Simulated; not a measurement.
Species: Es12+. Configuration: [Hg] 5f5 6p2 (the NIST ground configuration). All-electron calculation, scalar-relativistic Kohn-Sham, LDA (Slater exchange, VWN5 correlation), spin-polarised, spherical densities, finite nucleus; open shells are filled with parallel spins first (spin-orbit coupling, left out, can overturn this in heavy ions); Fermi nuclear charge, rms radius 5.85 fm (estimated from 0.836 A^(1/3) + 0.57 fm). Program: a radial shooting solver on a logarithmic mesh with Libxc functionals.

Normalised radial functions P(r) = r R(r), r in bohr:

```
   r/bohr * 5f up (the largest magnitude, 1.17, reaches the edge; | marks zero)
 0.001585                             *
 0.002114                             *
  0.00282                             *
 0.003731                             *
 0.004976                             *
 0.006637                             *
 0.008781                             *
  0.01171                             *
   0.0155                             *
  0.02067                             *
  0.02757                             *
  0.03648                             *
  0.04865                             |*
  0.06489                             |  *
  0.08585                             |    *
   0.1145                             |        *
   0.1515                             |            *
   0.2021                             |              *
   0.2695                             |           *
   0.3566                             | *
   0.4756                 *           |
   0.6293     *                       |
   0.8394  *                          |
    1.119        *                    |
    1.481                  *          |
    1.976                         *   |
    2.635                            *|
    3.486                             *
```

5f up: eigenvalue -203.56 eV, 1 radial node at r = 0.374 bohr, <r> = 0.902 bohr, 90 % of the charge inside 1.34 bohr.

Timing: the calculation behind this took 0.33 s on one thread (processor not recorded).
